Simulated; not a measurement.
Mean bond length (Å) of eight silicon and germanium compounds: PBE-D3(BJ) beside B3LYP-D3(BJ), computed with an electronic-structure code for isolated molecules in the bases named; differences from unrounded values. The eight are the first of their class met in an unordered collection, after screening for sound electronic states; none was chosen by its value. Each level has its own optimised geometry.

```
molecule                                                             basis  B3LYP-D3(BJ)
----------------------------------------------------------------  --------  ------------
dihydroxy(methoxymethyl)silane (C2H8O3Si), SMILES [SiH](COC)(O)O  def2-SVP         1.308
C4H7ClSi, SMILES [Si](C#C)(Cl)(C)C                                def2-SVP         1.381
C₂H₉FOSi₂, SMILES CO[Si@H](F)[SiH2]C                              def2-SVP         1.431
CH7NOSi, SMILES C[Si@H](N)O                                       def2-SVP         1.307
C₃H₅ClOSi, SMILES C1O[Si@@H](CC=1)Cl                              def2-SVP         1.433
Si(Cl)2(F)(SH) (Cl2FHSSi), SMILES F[Si](S)(Cl)Cl                  def2-SVP         1.836
Si(H)(Me)2(NH2) (C₂H₉NSi), SMILES N[SiH](C)C                      def2-SVP         1.305
Ge(Cl)3(SH) (Cl3GeHS), SMILES [Cl][Ge]([Cl])([Cl])[SH]            def2-SVP         2.006
```

### Question
Estimate the PBE-D3(BJ) values and say how PBE-D3(BJ) differs from B3LYP-D3(BJ) over the set. (Estimate from the structure and the level; the computed values follow.)

### Answer

```tsv
molecule	PBE-D3(BJ)	difference
dihydroxy(methoxymethyl)silane (C2H8O3Si), SMILES [SiH](COC)(O)O	1.317	0.009
C4H7ClSi, SMILES [Si](C#C)(Cl)(C)C	1.388	0.007
C₂H₉FOSi₂, SMILES CO[Si@H](F)[SiH2]C	1.440	0.009
CH7NOSi, SMILES C[Si@H](N)O	1.316	0.009
C₃H₅ClOSi, SMILES C1O[Si@@H](CC=1)Cl	1.441	0.008
Si(Cl)2(F)(SH) (Cl2FHSSi), SMILES F[Si](S)(Cl)Cl	1.844	0.008
Si(H)(Me)2(NH2) (C₂H₉NSi), SMILES N[SiH](C)C	1.313	0.008
Ge(Cl)3(SH) (Cl3GeHS), SMILES [Cl][Ge]([Cl])([Cl])[SH]	2.011	0.005
```
PBE-D3(BJ) lies below B3LYP-D3(BJ) in 0 and above it in 8 of the eight; the mean signed difference is 0.008 and the largest 0.009 Å.
